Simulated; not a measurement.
Question: Isoelectronic series with 13 electrons, each ion in its NIST ground configuration. All-electron calculation, scalar-relativistic Kohn-Sham, r2SCAN, spin-polarised, spherical densities, finite nucleus; open shells are filled with parallel spins first (spin-orbit coupling, left out, can overturn this in heavy ions); meta-GGA in the generalised Kohn-Sham scheme; Fermi nuclear charge, rms radius of each element as measured or else 0.836 A^(1/3) + 0.57 fm. Program: a radial shooting solver on a logarithmic mesh with Libxc functionals. Total energies (hartree) and orbital eigenvalues (Ry):

| ion | configuration | E (hartree) | 3p up | 3s down | 3s up | 2p down |
|---|---|---|---|---|---|---|
| Al | [Ne] 3s2 3p1 | -242.79133 | -0.22469 | -0.54296 | -0.61457 | -5.24471 |
| Ar5+ | [Ne] 3s2 3p1 | -521.35883 | -6.09656 | -7.16487 | -7.37930 | -23.74933 |
| V10+ | [Ne] 3s2 3p1 | -910.65795 | -17.81790 | -19.67235 | -20.00671 | -55.15175 |
| Ni15+ | [Ne] 3s2 3p1 | -1411.95961 | -35.21625 | -37.93569 | -38.38599 | -99.28817 |
| As20+ | [Ne] 3s2 3p1 | -2027.13658 | -58.29778 | -62.01364 | -62.57908 | -156.2228 |
| Sr25+ | [Ne] 3s2 3p1 | -2758.57235 | -87.10624 | -92.01667 | -92.69768 | -226.0788 |
| Tc30+ | [Ne] 3s2 3p1 | -3609.17988 | -121.7055 | -128.0928 | -128.8905 | -309.0174 |
| Cd35+ | [Ne] 3s2 3p1 | -4582.46016 | -162.1752 | -170.4270 | -171.3431 | -405.2332 |
| I40+ | [Ne] 3s2 3p1 | -5682.57998 | -208.6102 | -219.2452 | -220.2815 | -514.9532 |
| Ce45+ | [Ne] 3s2 3p1 | -6914.4626 | -261.1196 | -274.8190 | -275.9781 | -638.4365 |
| Er55+ | [Ne] 3s2 3p1 | -9797.7436 | -384.8755 | -407.5988 | -409.0118 | -927.8961 |
| Ta60+ | [Ne] 3s2 3p1 | -11464.1515 | -456.4185 | -485.6634 | -487.2081 | -1094.560 |
| Pt65+ | [Ne] 3s2 3p1 | -13292.7791 | -534.6310 | -572.2307 | -573.9106 | -1276.366 |
| Bi70+ | [Ne] 3s2 3p1 | -15295.1526 | -619.7057 | -667.9825 | -669.8010 | -1473.752 |
| Ra75+ | [Ne] 3s2 3p1 | -17484.9196 | -711.8554 | -773.7412 | -775.7018 | -1687.197 |

Estimate the row of Eu50+ ([Ne] 3s2 3p1).

Answer: E (hartree) -8283.8876; 3p up -319.8280; 3s down -337.4733; 3s up -338.7578; 2p down -775.9755.

Timing: 16 timed runs behind this took 0.11 to 0.16 s of wall time each (median 0.11 s), on one thread (processor not recorded).
